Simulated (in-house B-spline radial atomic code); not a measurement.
## Ac VII (Ac6+): [Xe] 4f14 5d10 6s2 6p2 6f1 (an excited or competing configuration)

Computed with a B-spline radial code for spherical atoms: Dirac-Hartree-Fock, average of configuration, Fermi nucleus of rms radius 5.66974 fm.

Effective charges: Z_r = [3n² - l(l+1)]/(2<r>) from the radius, Z_e = n√(-2ε) from the energy, and Slater's rules. Values are occupation-weighted means over j. An effective charge above Z reflects the relativistic contraction of the inner shells.

```csv
shell,electrons,ε (eV),<r> (bohr),Z_r,Z_e,Slater
1s,2,-107590,0.01433,104.66,88.92,88.70
2s,2,-20081,0.05943,100.96,76.83,84.85
2p,6,-17146,0.05492,91.05,71.00,84.85
3s,2,-5140.4,0.1544,87.41,58.31,77.75
3p,6,-4293.6,0.1572,79.49,53.29,77.75
3d,10,-3400.7,0.1443,72.75,47.43,67.85
4s,2,-1373.8,0.3373,71.16,40.19,61.25
4p,6,-1088.5,0.3595,63.99,35.78,61.25
4d,10,-751.83,0.3761,55.83,29.73,49.85
4f,14,-403.22,0.3782,47.60,21.78,38.45
5s,2,-362.21,0.7187,52.18,25.80,31.35
5p,6,-271.98,0.8022,45.50,22.35,31.35
5d,10,-160.86,0.949,36.35,17.19,17.85
6s,2,-110.03,1.528,35.33,17.06,12.65
6p,2,-86.549,1.759,30.14,15.13,12.65
6f,1,-33.609,3.45,13.91,9.43,7.00
```

The least bound orbital is 6f7/2 at -33.55 eV, and it is also the most diffuse (<r> = 3.458 bohr).

Spin-orbit splittings of the orbital energies (j = l + 1/2 above j = l - 1/2 when positive): 2p 3254 eV, 3p 751.2 eV, 3d 153.7 eV, 4p 194.9 eV, 4d 36.43 eV, 4f 9.065 eV, 5p 43.76 eV, 5d 6.514 eV, 6p 8.981 eV, 6f 0.1389 eV.

For the 1s electron the small component carries 11.8 % of the norm, the zero-frequency Breit interaction raises the level by 455 eV, self-energy by 306.4 eV, and vacuum polarisation lowers it by 72.86 eV.

Cost: the run behind this needed 1.4 s of wall time on one thread (processor not recorded).
